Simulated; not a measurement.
Compare A (`[NH2][Al]1[CH2][O]1`) with its isomer B (`N=[CH][AlH][OH]`).

Computed with an electronic-structure code on PBE0-D4/def2-TZVP structures; ΔE is electronic, products minus reactants. CCSD(T)/CBS is the MP2 limit (def2-TZVPP, def2-QZVPP) plus CCSD(T) − MP2 in def2-TZVPP, frozen cores. DFT in def2-TZVPP. Each species was taken in one conformer, which may not be the lowest.

(1) Which isomer does CCSD(T)/CBS put lower? Give the gap. (Estimate.)

(2) Give E(B) − E(A) in kJ/mol with CCSD(T)/def2-SVP, CCSD/def2-TZVPP, LDA (SPW92), r2SCAN-D4, PBE-D4, BLYP-D4, MP2/def2-TZVPP. (An estimate is asked.)

(3) Does the order hold for the free energy at 298.15 K (harmonic terms from PBE0-D4)? (An estimate is asked.)

Largest T1 diagnostic: 0.014.

## Answers

(1) The calculation gave: B, by 28.5 kJ/mol.

(2) The program gave: CCSD(T)/def2-SVP -48.1, CCSD/def2-TZVPP -34.3, LDA (SPW92) 2.5, r2SCAN-D4 -15.5, PBE-D4 -18.3, BLYP-D4 -35.3, MP2/def2-TZVPP -21.0. The order is the other way round with LDA (SPW92).

(3) The program gave: Yes: G(B) − G(A) = -40.8 kJ/mol, for one conformer each.

At CCSD(T), def2-SVP lies −19.6 kJ/mol from the extrapolated value and def2-TZVPP −4.6 kJ/mol. Leaving LDA and LC-ωPBE aside and taking each functional with its dispersion term where it has one, the values spread over 19.8 kJ/mol, from BLYP-D4 to r2SCAN-D4. LDA lies +20.0 kJ/mol from PBE without D4.

Wall-clock times of runs on species here (8 atoms): BLYP-D4/def2-TZVPP single point (2 runs), 1.8 to 1.9 s each; LC-wPBE/def2-TZVPP single point (2 runs), 2.1 to 2.5 s each; MP2/def2-QZVPP single point (2 runs), 12 to 16 s each; PBE0-D4/def2-TZVP vibrational analysis (2 runs), 77 to 96 s each. They ran on 2 threads of Arm Neoverse V1 or Arm Neoverse V2. The hosts were shared, and the program was a development build.
